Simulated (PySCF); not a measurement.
## Exercise with solution: oscillator strength and radiative lifetime

Al(H)3(SH2) (AlH₅S), SMILES S.[AlH3] (of its parts, which are bonded in the computed structure), neutral, multiplicity 1.

Geometry: PBE0-D3(BJ)/def2-TZVP.

TDA-ωB97X/def2-SVPD in PySCF 2.14.0 puts the first singlet state with f over 0.02 at 7.51 eV (vertical), with the transition dipole (-0.162, 0.508, 0.000) in atomic units.

Q: Find the oscillator strength, the wavelength and the radiative lifetime that this transition would have in vacuum if emission retraced absorption.

A: 
|μ|² = 0.2843 au, so |μ| = 1.36 D. ΔE = 7.51/27.211 = 0.2760 hartree. f = (2/3) ΔE |μ|² = 0.052 (the program prints 0.052).
λ = 1239.84/7.51 = 165 nm; ν = 60572 cm⁻¹.
Einstein's coefficient A = 0.6670 ν² f s⁻¹ (ν in cm⁻¹) = 1.3e8 s⁻¹, so τ = 1/A = 7.8 ns. This state is S4; the lower singlets have f = 0.004, 0.006, 0.001. The figure is the radiative limit of this one transition; relaxation, internal conversion, crossing to triplets and a medium change what is measured.
